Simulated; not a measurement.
The gradient vanishes at this geometry of Cd2S2.

```xyz
4

Cd     0.0023    -0.0039     1.6894
S      1.3442    -0.1407    -0.5611
Cd    -0.7961     1.3791    -0.5674
S     -0.5502    -1.2344    -0.5611
```
Charge 0, spin multiplicity 1.

Problem. Is this stationary point a minimum or a saddle point for PBE0-D3(BJ)/def2-TZVP with def2 ECPs, restricted as run? Give the evidence from the Hessian.

Solution. First-order saddle, 118i cm⁻¹. Modes (cm⁻¹): 118i, 95, 105, 212, 250, 459. The lowest imaginary mode moves mainly S2, S4. Stepping along it and relaxing lowers the energy by 27.7 kcal/mol: the atoms rearrange to a network that is planar, 4 bonds (2 Cd with 2 neighbours, 2 S with 2 neighbours), and the point group is then C2v (minimum). The finite-difference Hessian keeps the D3 coordination weights fixed. Another start of this set ends 8.08 kcal/mol lower than the final point (planar, 4 bonds (2 Cd with 2 neighbours, 2 S with 2 neighbours); D2h). Spin–orbit coupling is left out, which matters for heavy atoms. The multiplicity was held at 1; other spin states were not compared, and one may lie lower.
